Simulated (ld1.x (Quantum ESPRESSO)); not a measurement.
**Ir ultrasoft: all-electron and pseudo phase curves**

iridium (Ir), ultrasoft, made with ld1.x (Quantum ESPRESSO) 7.5 (LDA (PZ), scalar-relativistic). Core [Kr] 4d10 4f14, reference 5s2 5p6 5d7 6s2 6p0. Waves: 5s (bound): rcut 1.25, rcutus 1.50 bohr; 6s (bound): rcut 1.25, rcutus 1.50 bohr; 5p (bound): rcut 1.50, rcutus 2.00 bohr; 6p (bound, empty): rcut 1.50, rcutus 2.00 bohr; 5d (bound): rcut 1.55, rcutus 1.90 bohr; 5d channel at 4.75 Ry: rcut 1.55, rcutus 1.90 bohr. Local part: all-electron potential smoothed inside 1.90 bohr (lloc = -1). Core correction: none. Augmentation charge: built from norm-conserving waves at rcut, not smoothed further.

The phase is arctan(r·u′/u) with u = r·R(r), unwrapped; energies in Ry, scanned from -9 to 5 Ry. A pole is an energy at which the radial function vanishes at the test radius. The pseudo phase is shifted by a multiple of π to meet the all-electron one at the reference energy, and phase errors are pseudo minus all-electron; the curves can meet again beyond the range given. Levels narrower than the energy grid can be missing from the lists of poles. n/a: not evaluated, since a narrow level or a reset projector energy made the automatic matching unsafe.

Task: For each channel, where are the poles, and over which energies does the pseudopotential scatter like the atom?

Result:

```
channel  radius (bohr)  reference energy (Ry)  poles, all-electron  poles, pseudo  unbroken range about the reference energy with phases within 0.05 rad  phase error 1 Ry above the reference energy (rad)
      s           2.20                  -0.48          -7.16, 4.05   -7.31, -6.50                                       not even at the reference energy                                             +0.984
      p           2.20                  -0.10                -3.83    -3.94, 0.65                                                            -0.2 to 0.0                                             -2.288
      d           2.20                  -0.54                 0.42           0.42                                                                    n/a                                                n/a
```

A Bessel basis up to 400 Ry misses an occupied level by 2.08 Ry, so cutoffs and ghosts were not judged. Its overlap operator is not positive definite in a basis up to 400 Ry (lowest eigenvalue p -15.87), so the file is unfit for use: the generalised eigenproblem breaks down once the basis is large enough, and its test numbers describe a broken file. The potential misses its own reference levels by up to 1.9 eV, so it is not fit for use.

Phases in the d channel:

```csv
E (Ry),all-electron,pseudo
-9.00,1.416,1.417
-8.52,1.411,1.413
-8.04,1.406,1.408
-7.56,1.401,1.402
-7.08,1.394,1.396
-6.60,1.387,1.390
-6.12,1.379,1.382
-5.64,1.370,1.373
-5.16,1.360,1.363
-4.68,1.347,1.351
-4.20,1.331,1.336
-3.72,1.312,1.317
-3.24,1.286,1.291
-2.76,1.249,1.254
-2.28,1.193,1.194
-1.80,1.090,1.076
-1.32,0.834,0.741
-0.84,-0.150,-0.534
-0.36,-1.208,-1.307
0.12,-1.489,-1.508
0.60,-1.606,-1.598
1.08,-1.679,-1.651
1.56,-1.738,-1.690
2.04,-1.796,-1.723
2.52,-1.863,-1.753
3.00,-1.952,-1.783
3.48,-2.088,-1.815
3.96,-2.335,-1.854
4.44,-2.832,-5.011
4.92,-3.559,-5.077
```

Run time: the run behind this needed 2.1 s of wall time on one thread (processor not recorded).
